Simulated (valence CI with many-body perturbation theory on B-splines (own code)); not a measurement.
# At³⁴⁺: key properties

Computed by configuration interaction combined with many-body perturbation theory (CI+MBPT): five valence electrons over a frozen Dirac-Fock core [Kr] 4d10, a basis of 7 s, 7 p, 7 d, 7 f, 4 g, 2 h functions for each j, with the one-electron correlation potential Σ1 (screened to all orders), the two-electron term Σ2, the three-electron term Σ3, Breit, model QED; selected single and double excitations, second order for the rest, scaled by the run's own slope (own B-spline code, finite nucleus).

The last digits are not significant, and no measured levels were compared; by estimate large intervals hold to a few tenths of a per cent, small ones and those within an open d or f shell to about a per cent. Among the levels kept, up to 960 cm⁻¹ of a level comes from second order outside the variational space, and about a tenth of that is noise between levels of different J, which matters for small intervals. Only levels of the ground parity were solved; by the run's estimate the other parity begins above the list, which can be wrong where configurations are misplaced.

Levels are named by their leading jj configuration (3d3/2^4 stands for four electrons in 3d with j = 3/2), which in mixed levels can hold well under half, so a name can repeat and another be missing.

Rates and lifetimes use the calculated energies. Strong lines usually hold to 10 to 20 %, long lifetimes can be off by a factor of two.

Question: What is the ground level?

Answer: (4f5/2^5) J=5/2, composition 36 % 4f5 4G° + 35 % 4f5 6H° + 13 % 4f5 2F°, g = 0.603.

Question: How well does LS coupling describe the low levels?

Answer: Among the lowest 20 levels the leading LS term, summed over configurations, holds 42 % on average. For single configurations the figures are 42 % in LS and 70 % in jj coupling. Terms mix most in the J = 15/2 level at 79409 cm⁻¹, where the leading one holds 22 %.

Question: Name the longest-lived excited levels whose lifetime is computed, and their main decay.

Answer: (4f5/2^3 4f7/2^2) J=21/2 at 160270 cm⁻¹ lives 669 ms, mostly by M1 to (4f5/2^3 4f7/2^2) J=19/2. The lifetime of (4f5/2^4 4f7/2) J=15/2 is too uncertain to give, and may be longer.

Question: What is the ionisation energy?

Answer: 1368.6 eV; NIST lists 1380 ± 70 eV (theoretical).

Time and hardware: the calculation behind this took 6.6 min of wall time on one thread of Intel Xeon at 2.3 GHz. The host was shared with other jobs.
